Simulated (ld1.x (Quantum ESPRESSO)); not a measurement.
# An odd input for ld1.x (Quantum ESPRESSO) 7.5 (titanium (Ti))

Command:

```bash
ld1.x < Ti.in > Ti.out
```

Input:

```
&input
   title='Ti', zed=22., rel=1, dft='WC', iswitch=3,
   config='[Ar] 3d1 4s0 4p0',
   nld=3, rlderiv=2.55, eminld=-5.0, emaxld=5.0, deld=0.02
 /
 &inputp
   pseudotype=2, tm=.true., lloc=-1, rcloc=0.05,
   nlcc=.true.,
   file_pseudopw='Ti.UPF', file_wfcaegen='ae.wfc', file_wfcncgen='nc.wfc', file_beta='beta', file_chi='chi'
 /
3
4S  1  0   0.00   0.00  1.95  1.95  0.0
4P  2  1   0.00   0.00  1.95  1.95  0.0
3D  3  2   1.00   0.00  2.35  2.35  0.0
 &test
   configts(1)='3d1 4s0 4p0'
 /
```

Output (end):

```
     n l     nl                  e(Ry)          e(Ha)          e(eV)
     1 0     1S 1( 2.00)      -360.1838      -180.0919     -4900.5509
     2 0     2S 1( 2.00)       -41.9348       -20.9674      -570.5517
     2 1     2P 1( 6.00)       -35.1486       -17.5743      -478.2211
     3 0     3S 1( 2.00)        -6.9753        -3.4877       -94.9044
     3 1     3P 1( 6.00)        -5.2097        -2.6048       -70.8809
     3 2     3D 1( 1.00)        -2.5499        -1.2750       -34.6938
     4 0     4S 1( 0.00)        -1.9278        -0.9639       -26.2295
     4 1     4P 1( 0.00)        -1.5237        -0.7618       -20.7309

     final scf error:  4.7E-15 reached in  23 iterations

     Etot =   -1702.904603 Ry,    -851.452302 Ha,  -23169.197453 eV

     Ekin =    1717.371121 Ry,     858.685560 Ha,   23366.024450 eV
     Encl =   -4003.503103 Ry,   -2001.751552 Ha,  -54470.434641 eV
     Eh   =     664.687444 Ry,     332.343722 Ha,    9043.533385 eV
     Exc  =     -81.460065 Ry,     -40.730033 Ha,   -1108.320648 eV

     normalization and overlap integrals

     s(1S/1S) =  1.000000  <r> =   0.0696  <r2> =    0.0065  r(max) =   0.0455
     s(2S/2S) =  1.000000  <r> =   0.3252  <r2> =    0.1251  r(max) =   0.2682
     s(2P/2P) =  1.000000  <r> =   0.2900  <r2> =    0.1038  r(max) =   0.2196
     s(3S/3S) =  1.000000  <r> =   0.9929  <r2> =    1.1336  r(max) =   0.8685
     s(3P/3P) =  1.000000  <r> =   1.0562  <r2> =    1.3053  r(max) =   0.8904
     s(3D/3D) =  1.000000  <r> =   1.2581  <r2> =    1.9571  r(max) =   0.9245
     s(4S/4S) =  1.000000  <r> =   2.6243  <r2> =    7.7458  r(max) =   2.3904
     s(4P/4P) =  1.000000  <r> =   2.9717  <r2> =    9.9684  r(max) =   2.7087

     ------------------------ End of All-electron run ------------------------

     --------------------- Generating NC pseudopotential ---------------------

      Generating local potential from pseudized AE potential:
      Matching radius rcloc =   0.0500
     Message from routine find_qi:
     qmax not found

 %%%%%%%%%%%%%%%%%%%%%%%%%%%%%%%%%%%%%%%%%%%%%%%%%%%%%%%%%%%%%%%%%%%%%%%%%%%%%%
     Error in routine compute_potps (1):
     problems with find_qi
 %%%%%%%%%%%%%%%%%%%%%%%%%%%%%%%%%%%%%%%%%%%%%%%%%%%%%%%%%%%%%%%%%%%%%%%%%%%%%%

     stopping ...
```

Task: This input was made by a single change from one that runs to its end. What was changed?

Result: The change: rcloc set to 0.05 bohr. The program stops during the generation: "compute_potps: problems with find_qi". Messages: qmax not found.

Time and hardware: of two timed runs behind this (1 unconverged or failed), the shorter lasted 0.09 s of wall time and the longer 4 s, on one thread (processor not recorded).
